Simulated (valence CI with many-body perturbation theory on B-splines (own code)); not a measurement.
Results of a calculation; reference values are marked as such.
**Energy levels of Rf⁵⁴⁺**

Method: configuration interaction combined with many-body perturbation theory (CI+MBPT): four valence electrons over a frozen Dirac-Fock core [Kr] 4d10, radial functions for each j: 8 s, 8 p, 9 d, 9 f, 6 g, 3 h, 2 i, with the one-electron correlation potential Σ1 (screened to all orders), the two-electron term Σ2, the three-electron term Σ3, Breit, model QED; selected single and double excitations, second order for the rest, scaled by the run's own slope (own B-spline code, finite nucleus).

The last digits are not significant, and no measured levels were compared; by estimate large intervals hold to a few tenths of a per cent, small ones and those within an open d or f shell to about a per cent. Core correlation moves these levels by up to 14000 cm⁻¹, and in measured spectra 5 to 20 % of such shifts remained as error; rates that hang on mixing are uncertain with them. Only levels of the ground parity were solved; by the run's estimate the other parity begins above the list, which can be wrong where configurations are misplaced. The start configuration was taken from a lighter ion of the sequence.

Levels 1 to 45 of 64, with energies above the lowest level, (4f5/2^4) J=4. "Leading %" is the weight of the configuration and term that name the level; weights of strongly mixed levels are sums over their largest components and can fall short. In the jj column 3d3/2^4 stands for four electrons in 3d with j = 3/2.

```tsv
No.	Configuration	Term	J	E (cm⁻¹)	Leading %	g	Leading jj
1	4f4	3H	4	0	40	0.782	4f5/2^4 (96 %)
2	4f4	3F	2	53114	39	0.852	4f5/2^4 (99 %)
3	4f4	3P	0	169270	60		4f5/2^4 (98 %)
4	4f4	5I	5	199320	67	0.944	4f5/2^3 4f7/2 (97 %)
5	4f4	5I	4	229880	36	0.944	4f5/2^3 4f7/2 (95 %)
6	4f4	5F	1	242980	58	0.268	4f5/2^3 4f7/2 (99 %)
7	4f4	3K	6	247520	43	0.962	4f5/2^3 4f7/2 (94 %)
8	4f4	3L	7	255240	38	0.978	4f5/2^3 4f7/2 (97 %)
9	4f4	3G	3	257640	46	0.944	4f5/2^3 4f7/2 (99 %)
10	4f4	3M	8	260350	34	0.990	4f5/2^3 4f7/2 (98 %)
11	4f4	5G	2	261390	39	0.779	4f5/2^3 4f7/2 (99 %)
12	4f4	5G	3	268530	37	1.066	4f5/2^3 4f7/2 (99 %)
13	4f4	3P	2	281470	30	1.287	4f5/2^3 4f7/2 (96 %)
14	4f4	3I	5	301950	24	1.042	4f5/2^3 4f7/2 (96 %)
15	4f4	3F	4	334000	29	1.104	4f5/2^3 4f7/2 (96 %)
16	4f4	5D	1	358580	59	1.491	4f5/2^3 4f7/2 (98 %)
17	4f4	5G	4	382300	20	1.075	4f5/2^3 4f7/2 (88 %)
18	4f4	3H	6	385780	30	1.042	4f5/2^3 4f7/2 (95 %)
19	4f4	3G	5	411700	26	1.097	4f5/2^3 4f7/2 (84 %)
20	4f4	3F	3	413790	26	1.132	4f5/2^3 4f7/2 (88 %)
21	4f4	5D	2	414210	34	1.240	4f5/2^3 4f7/2 (85 %)
22	4f4	5I	6	428220	61	1.013	4f5/2^2 4f7/2^2 (96 %)
23	4f4	5I	7	455030	48	1.043	4f5/2^2 4f7/2^2 (94 %)
24	4f4	3M	8	466880	39	1.056	4f5/2^2 4f7/2^2 (96 %)
25	4f4	3H	4	473700	26	0.995	4f5/2^2 4f7/2^2 (97 %)
26	4f4	5I	5	476600	19	1.073	4f5/2^2 4f7/2^2 (94 %)
27	4f4	5F	2	482370	59	0.976	4f5/2^2 4f7/2^2 (98 %)
28	4f4	3G	3	486000	44	0.958	4f5/2^2 4f7/2^2 (99 %)
29	4f4	3P	1	496370	62	1.005	4f5/2^2 4f7/2^2 (98 %)
30	4f4	5S	2	499520	42	1.314	4f5/2^2 4f7/2^2 (94 %)
31	4f4	3M	9	501380	73	1.029	4f5/2^2 4f7/2^2 (100 %)
32	4f4	3L	8	506260	60	1.008	4f5/2^2 4f7/2^2 (98 %)
33	4f4	3F	4	510010	43	1.198	4f5/2^2 4f7/2^2 (97 %)
34	4f4	3P	0	517140	90		4f5/2^2 4f7/2^2 (99 %)
35	4f4	3H	5	519230	38	1.032	4f5/2^2 4f7/2^2 (95 %)
36	4f4	3I	6	520230	47	1.027	4f5/2^2 4f7/2^2 (98 %)
37	4f4	3F	2	521110	38	0.723	4f5/2^2 4f7/2^2 (98 %)
38	4f4	5G	4	527930	33	1.069	4f5/2^2 4f7/2^2 (88 %)
39	4f4	3D	3	531010	37	1.141	4f5/2^2 4f7/2^2 (94 %)
40	4f4	3I	7	531530	37	1.034	4f5/2^2 4f7/2^2 (97 %)
41	4f4	1I	6	538960	33	1.059	4f5/2^2 4f7/2^2 (93 %)
42	4f4	1N	10	550670	56	1.035	4f5/2^2 4f7/2^2 (98 %)
43	4f4	3H	4	561550	39	1.093	4f5/2^2 4f7/2^2 (99 %)
44	4f4	3H	5	568170	26	1.045	4f5/2^2 4f7/2^2 (89 %)
45	4f4	3K	6	569480	40	1.069	4f5/2^2 4f7/2^2 (95 %)
```

Where two levels of one J and parity lie close, their mixing, g and order are uncertain.

The ionisation energy to 4f3 4I°_9/2 of the next ion comes out as 3140.8 eV. All 64 levels together are meant to be complete up to 717540 cm⁻¹.

Cost: the run behind this took 4.5 min of wall time on one thread of Intel Xeon at 2.3 GHz. The host was shared with other jobs, which can slow a run.
